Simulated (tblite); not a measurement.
C₇H₇ (doublet state).
SMILES with atom numbers: `[CH:1]=[C:2]=[C:3]=[CH:4][C:5](=[CH2:6])[CH3:7]` (hydrogens: H8 on C1; H9 on C4; H10, H11 on C6; H12, H13, H14 on C7)

Structure used (GFN2-xTB), in Å, numbered top down from 1:
```
atom  x, y, z in Å
C1     3.6039    0.1375    0.7010
C2     2.5183    0.3588    0.1687
C3     1.3989    0.6278   -0.4535
C4     0.2127    0.8341   -0.9621
C5    -1.0444    0.4281   -0.3421
C6    -2.2088    0.6891   -0.9349
C7    -0.9481   -0.2824    0.9732
H8     4.5003   -0.0750    1.1994
H9     0.1172    1.3459   -1.9170
H10   -2.2668    1.2001   -1.8813
H11   -3.1455    0.3994   -0.4901
H12   -1.9347   -0.5467    1.3446
H13   -0.3535   -1.1890    0.8663
H14   -0.4501    0.3519    1.7057
```

Structure optimised with GFN2-xTB, isolated species. This method treats the open shell by occupation alone, without spin polarisation.

Masses are those of the commonest isotopes; rigid-rotor values at the optimised geometry. The values belong to one conformer with, in the numbering `[CH:1]=[C:2]=[C:3]=[CH:4][C:5](=[CH2:6])[CH3:7]`, C3–C4–C5–C6 180°.

Give the principal moments of inertia and the rotational constants in MHz.

Ia = 62.11, Ib = 373.09, Ic = 432.09 u·Å²; 505379 MHz·u·Å²/I gives A = 8137, B = 1355, C = 1170 MHz.

Classify the top.

A near-prolate asymmetric top. Ray's parameter κ = (2B − A − C)/(A − C) = -0.947; −1 is the prolate and +1 the oblate limit.

What does the inertial defect say?

Not planar: Δ = Ic − Ia − Ib = -3.11 u·Å². For a rigid frame Δ = −2 Σ m c², so Σ m c² = 1.56 u·Å² lies off the ab plane, practically all of it from hydrogen. The atom farthest from that plane is 0.88 Å away.

Give the other two planar moments, Paa and Pbb, and the rms extents of the mass along the axes.

Paa = Σ m a² = (Ib + Ic − Ia)/2 = 371.53 and Pbb = Σ m b² = (Ia + Ic − Ib)/2 = 60.55 u·Å². With the mass M = 91.05 u, the rms extents √(P/M) along a, b and c are 2.02, 0.82, 0.13 Å.

For this open shell read J as N, the rotation without spin; fine and hyperfine splittings come on top. Its GFN2-xTB frequencies are all real (lowest 43 cm⁻¹). Constants of a rigid frame at the computed geometry: no zero-point averaging, no centrifugal distortion.

Wall times with 14 atoms in the input: GFN2-xTB harmonic vibrations run, 0.35 s; GFN2-xTB geometry optimisation, 0.53 s. They ran on one thread of Arm Neoverse V1. Each time covers all that its run computed. The hosts were shared with other jobs.
